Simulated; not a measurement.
Reaction (ligand exchange at a B–C bond): `BC/N=C/[SeH]` + `O[SiH](S)Cl` → `BO[SiH](S)Cl` + `C/N=C/[SeH]`

Program: an electronic-structure code. Geometries: PBE0-D4/def2-TZVP. ΔE: electronic, gas phase. CCSD(T)/CBS is the MP2 limit (def2-TZVPP, def2-QZVPP) plus CCSD(T) − MP2 in def2-TZVPP, frozen cores. Double bonds are as drawn, so ΔE can hold a change between cis and trans. Functionals use def2-TZVPP. For Se outer-core shells are correlated without core-valence functions, which leaves a few kJ/mol of doubt a bond. Scalar relativity is left out up to krypton. Each species was taken in one conformer, which may not be the lowest.

Question: Is it downhill or uphill in electronic energy at CCSD(T)/CBS, and by how much? (An estimate is asked.)

Answer: the program gave: Downhill: ΔE = -1.35 eV.

Question: What do these levels give: PBE-D4, r2SCAN-D4, PBE0-D4, ωB97X-V, ωB97M-V, r2SCAN, PBE0, CCSD/def2-TZVPP, HF/def2-QZVPP, MP2/def2-QZVPP, SCS-MP2/def2-QZVPP, HF/CBS(def2)? (An estimate is asked.)

Answer: the program gave: PBE-D4 -1.28, r2SCAN-D4 -1.33, PBE0-D4 -1.30, ωB97X-V -1.34, ωB97M-V -1.34, r2SCAN -1.33, PBE0 -1.29, CCSD/def2-TZVPP -1.37, HF/def2-QZVPP -1.47, MP2/def2-QZVPP -1.36, SCS-MP2/def2-QZVPP -1.38, HF/CBS(def2) -1.47 eV.

Largest T1 diagnostic among the species: 0.012.

In def2-TZVPP, CCSD(T) changes the Hartree–Fock value by +0.09 eV (the triples alone add +0.00 eV) and MP2 changes it by +0.09 eV.

Wall-clock times of runs on species here (7 to 11 atoms): PBE-D4/def2-TZVPP single point (4 runs), 0.95 to 3.1 s each on 2 to 4 threads; wB97X-V/def2-TZVPP single point (4 runs), 2.5 to 11 s each on 2 to 4 threads; MP2/def2-QZVPP single point (4 runs), 6.5 to 32 s each on 2 to 4 threads; PBE0-D4/def2-TZVP vibrational analysis, 1.8 min on 2 threads. They ran on various AMD EPYC and Arm Neoverse processors. The hosts were shared, and the program was a development build.
